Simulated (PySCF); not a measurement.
Someone meant to run B3LYP/cc-pVDZ, IEF-PCM(water) (PySCF) on OSi, charge -1, doublet, geometry from GFN2-xTB (a state made from the parent by changing its charge; the spin is typed, not shown lowest).

Input for PySCF:
```python
from pyscf import gto, scf, dft, solvent

mol = gto.Mole()
mol.atom = '''
    Si   -0.00000000   -0.00000000   -0.57598092
    O     0.00000000    0.00000000    1.00796660
'''
mol.basis = 'cc-pvdz'
mol.charge = -1
mol.spin = 1
mol.verbose = 4
mol.build()

mf = dft.UKS(mol)
mf.xc = 'b3lyp'
mf = mf.PCM()
mf.with_solvent.method = 'IEF-PCM'
mf.with_solvent.eps = 1.78
mf.kernel()
```

It wrote (shortened):

```
PySCF version 2.14.0

[INPUT] verbose = 4
[INPUT] num. atoms = 2
[INPUT] num. electrons = 23
[INPUT] charge = -1
[INPUT] spin (= nelec alpha-beta = 2S) = 1
[INPUT] symmetry False subgroup None
[INPUT] Mole.unit = angstrom
[INPUT] Symbol           X                Y                Z      unit          X                Y                Z       unit  Magmom
[INPUT]  1 Si     0.000000000000   0.000000000000  -0.575980920000 AA    0.000000000000   0.000000000000  -1.088446191775 Bohr   0.0
[INPUT]  2 O      0.000000000000   0.000000000000   1.007966600000 AA    0.000000000000   0.000000000000   1.904780816709 Bohr   0.0

nuclear repulsion = 37.4178101702763
number of shells = 10
number of NR pGTOs = 67
number of NR cGTOs = 32
basis = cc-pvdz
ecp = {}

******** <class 'pyscf.solvent._attach_solvent.PCMUKS'> ********
method = PCMUKS
initial guess = minao
damping factor = 0
level_shift factor = 0
DIIS = <class 'pyscf.scf.diis.CDIIS'>
diis_start_cycle = 1
diis_space = 8
diis_damp = 0
SCF conv_tol = 1e-09
SCF conv_tol_grad = None
SCF max_cycles = 50
direct_scf = True
direct_scf_tol = 1e-13
number electrons alpha = 12  beta = 11
XC library pyscf.dft.libxc version 7.1.2
    S. Lehtola, C. Steigemann, M. J. T. Oliveira, and M. A. L. Marques,  SoftwareX 7, 1–5 (2018)
XC functionals = b3lyp
    P. J. Stephens, F. J. Devlin, C. F. Chabalowski, and M. J. Frisch,  J. Phys. Chem. 98, 11623 (1994)
radial grids:
    Treutler-Ahlrichs [JCP 102, 346 (1995); DOI:10.1063/1.469408] (M4) radial grids

becke partition: Becke, JCP 88, 2547 (1988); DOI:10.1063/1.454033
pruning grids: <function nwchem_prune>
grids dens level: 3
symmetrized grids: False
atomic radii adjust function: <function treutler_atomic_radii_adjust>
small_rho_cutoff = 0
******** <class 'pyscf.solvent.pcm.PCM'> (In testing) ********

WARN: PCM is an experimental feature. It is still in testing.
Features and APIs may be changed in the future.

lebedev_order = 29 (302 grids per sphere)
eps = 1.78
frozen = False
Set gradient conv threshold to 3.16228e-05
tot grids = 33264
PCM E_diel = -2.82659884127152e-05
Solvent Energy = -2.82659884127152e-05
init E= -364.67856903878

PCM E_diel = -0.0558792533996818
Solvent Energy = -0.0558792533996818
cycle= 1 E= -364.488620082025  delta_E= 0.19  |g|= 0.774  |ddm|= 1.08
PCM E_diel = -0.140145754587287
Solvent Energy = -0.140145754587287
cycle= 2 E= -362.186026279979  delta_E=  2.3  |g|= 2.01  |ddm|= 1.84
PCM E_diel = -0.0473408432352628
Solvent Energy = -0.0473408432352628
cycle= 3 E= -364.74045384969  delta_E= -2.55  |g|= 0.144  |ddm|= 1.58
PCM E_diel = -0.0439895387797107
Solvent Energy = -0.0439895387797107
cycle= 4 E= -364.75531653705  delta_E= -0.0149  |g|= 0.0526  |ddm|= 0.271
PCM E_diel = -0.0442937486475185
Solvent Energy = -0.0442937486475185
cycle= 5 E= -364.757083237283  delta_E= -0.00177  |g|= 0.0158  |ddm|= 0.0777
PCM E_diel = -0.0443810010725742
Solvent Energy = -0.0443810010725742
cycle= 6 E= -364.757183466709  delta_E= -0.0001  |g|= 0.00689  |ddm|= 0.0093
PCM E_diel = -0.0444275009306977
Solvent Energy = -0.0444275009306977
cycle= 7 E= -364.757204891423  delta_E= -2.14e-05  |g|= 0.0012  |ddm|= 0.00418
PCM E_diel = -0.0444386172818181
Solvent Energy = -0.0444386172818181
cycle= 8 E= -364.757205858083  delta_E= -9.67e-07  |g|= 0.000202  |ddm|= 0.00134
PCM E_diel = -0.0444379012313259
Solvent Energy = -0.0444379012313259
cycle= 9 E= -364.757205957363  delta_E= -9.93e-08  |g|= 8.32e-05  |ddm|= 0.000565
PCM E_diel = -0.0444371147486858
Solvent Energy = -0.0444371147486858
cycle= 10 E= -364.757205979763  delta_E= -2.24e-08  |g|= 1.56e-05  |ddm|= 0.00037
PCM E_diel = -0.0444372123189796
Solvent Energy = -0.0444372123189796
cycle= 11 E= -364.757205980465  delta_E= -7.01e-10  |g|= 3.32e-06  |ddm|= 6.18e-05
PCM E_diel = -0.0444372708751262
Solvent Energy = -0.0444372708751262
Extra cycle  E= -364.757205980474  delta_E= -9.09e-12  |g|= 5.97e-06  |ddm|= 8.84e-06
converged SCF energy = -364.757205980474  <S^2> = 0.75307597  2S+1 = 2.0030736
```

**Question.** What went wrong, and how is it mended?

**Answer.** The optical dielectric constant of water was typed for the static one. The run ends without an error, but with the wrong result: -364.75721 Eh against -364.81409 Eh for the correct input (35.69 kcal/mol). Mend: 78.3553.
```diff
 mf.with_solvent.method = 'IEF-PCM'
-mf.with_solvent.eps = 1.78
+mf.with_solvent.eps = 78.3553
 mf.kernel()
```
